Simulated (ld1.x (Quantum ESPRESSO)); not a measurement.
## Logarithmic derivatives: At, TM semilocal

ld1.x (Quantum ESPRESSO) 7.5 input, shortened:

```
&input
   title='At', zed=85., rel=1, dft='PBE', iswitch=3,
   config='[Xe] 4f14 5d10 6s1 6p6 6d-2'
 /
 &inputp
   pseudotype=1, tm=.true., lloc=1,
   nlcc=.true., new_core_ps=.true., rcore=1.55
 /
3
6S  1  0   1.00   0.00  1.60  1.60  0.0
6D  3  2  -2.00   0.30  2.15  2.15  0.0
6P  2  1   6.00   0.00  2.15  2.15  0.0
 &test
   configts(1)='6s1 6p6'
 /
```

The phase is arctan(r·u′/u) with u = r·R(r), unwrapped; energies in Ry, scanned from -3 to 5 Ry. A pole is an energy at which the radial function vanishes at the test radius. The pseudo phase is shifted by a multiple of π to meet the all-electron one at the reference energy, and phase errors are pseudo minus all-electron; the curves can meet again beyond the range given. Levels narrower than the energy grid can be missing from the lists of poles.

Problem. For each channel, where are the poles, and over which energies does the pseudopotential scatter like the atom?

Solution.

| channel | radius (bohr) | reference energy (Ry) | poles, all-electron | poles, pseudo | unbroken range about the reference energy with phases within 0.05 rad | phase error 1 Ry above the reference energy (rad) |
| --- | --- | --- | --- | --- | --- | --- |
| s | 2.34 | -1.49 | 0.02 | -0.01 | below 2.4 | -0.003 |
| p | 2.34 | -0.54 | 2.23 | 2.08 | below 4.0 | -0.005 |
| d | 2.34 | 0.30 | -2.89 | 1.57 | -1.8 to 0.8 | -1.209 |

Phases in the s channel:

```tsv
E (Ry)	all-electron	pseudo
-3.00	1.079	1.075
-2.52	0.837	0.832
-2.04	0.105	0.100
-1.56	-0.938	-0.938
-1.08	-1.320	-1.320
-0.60	-1.470	-1.472
-0.12	-1.552	-1.556
0.36	-1.608	-1.614
0.84	-1.651	-1.661
1.32	-1.690	-1.705
1.80	-1.729	-1.753
2.28	-1.772	-1.813
2.76	-1.825	-1.901
3.24	-1.897	-2.058
3.72	-2.009	-2.430
4.20	-2.208	-3.372
4.68	-2.626	-4.122
```

Time and hardware: the calculation behind this took 2.6 s (wall time) on one thread (processor not recorded).
